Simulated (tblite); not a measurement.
CH₇BClPSi.
Numbering: `[BH2:1][CH2:2][Si@H:3]([PH2:4])[Cl:5]` (hydrogens: H6, H7 on B1; H8, H9 on C2; H10 on Si3; H11, H12 on P4)

Computed with GFN2-xTB (tblite), gas phase: Langevin dynamics at 600 K from the optimised GFN2-xTB geometry, time step 0.5 fs, friction 0.01 fs⁻¹, 2000 steps. The instantaneous temperature is 2·E(kin)/(3Nk) with all 3N coordinates.

```tsv
t (fs)	T (K)	E(pot) above start (eV)	B1–C2 (Å)	C2–Si3 (Å)	Si3–P4 (Å)	Si3–Cl5 (Å)	B1–H6 (Å)	B1–C2–Si3–P4 (°)
0	523	0.000	1.550	1.917	2.249	2.031	1.170	-71
50	554	0.708	1.503	1.930	2.295	1.883	1.148	-64
100	545	0.507	1.545	1.925	2.285	2.155	1.166	-66
150	390	0.831	1.523	1.923	2.175	2.112	1.171	-66
200	486	0.428	1.595	1.923	2.289	2.016	1.191	-56
250	468	0.523	1.576	1.903	2.299	1.990	1.198	-39
300	679	0.678	1.525	2.061	2.197	2.041	1.226	-23
350	622	0.908	1.556	1.975	2.263	2.008	1.214	-4
400	771	0.784	1.530	1.882	2.216	2.063	1.189	-21
450	910	1.364	1.731	2.006	2.180	2.265	1.207	-48
500	870	0.895	1.591	2.066	2.337	1.965	1.224	-79
550	573	0.844	1.508	1.970	2.238	1.941	1.218	-117
600	470	1.179	1.632	2.004	2.222	2.187	1.201	-115
650	773	1.121	1.638	2.035	2.233	2.047	1.273	-98
700	843	1.189	1.479	2.102	2.380	1.977	1.254	-69
750	868	1.162	1.648	1.990	2.353	1.997	1.265	-67
800	580	1.504	1.487	1.778	2.192	2.101	1.213	-76
850	790	0.622	1.671	1.817	2.274	2.126	1.150	-86
900	568	0.706	1.618	1.920	2.292	2.017	1.111	-97
950	509	0.787	1.595	1.935	2.216	2.003	1.112	-133
1000	448	0.721	1.600	1.927	2.303	2.245	1.150	-162
```

Problem. From 500 fs on, how do temperature and potential energy compare with equipartition?

Solution. The mean temperature of these 11 frames is 663 K against the target 600 K, and the mean potential energy 0.98 eV against 30 × kT/2 = 0.78 eV for 30 classical harmonic modes. For 12 atoms in a canonical ensemble the temperature itself scatters by T·√(2/(3N)) = 141 K; here its standard deviation is 159 K. The whole run lasts only 10 friction times of 100 fs, so these averages carry a wide statistical error.

Problem. What are the kinetic and total energies of the listed frame with the highest potential energy?

Solution. The one at 800 fs, 1.504 eV above the start. Its kinetic energy is 3NkT/2 = 0.900 eV at 580 K, so the sum is 2.40 eV; over the listed frames the sum runs from 0.81 to 2.78 eV, since the thermostat adds and removes energy.

Problem. How much do the listed bonds fluctuate from 500 fs on?

Solution. 
```tsv
bond	at the start (Å)	mean (Å)	standard deviation (Å)
B1–C2	1.550	1.588	0.064
C2–Si3	1.917	1.959	0.094
Si3–P4	2.249	2.276	0.059
Si3–Cl5	2.031	2.055	0.093
B1–H6	1.170	1.197	0.056
```

The motion is classical and holds no zero-point motion.

The cost below is that of the whole dynamics run. The run took 13 s on an Arm Neoverse V1 with one thread, shared host with 32 logical CPUs at a one-minute load of 9.9, and the process peaked at 0.19 GiB of memory.
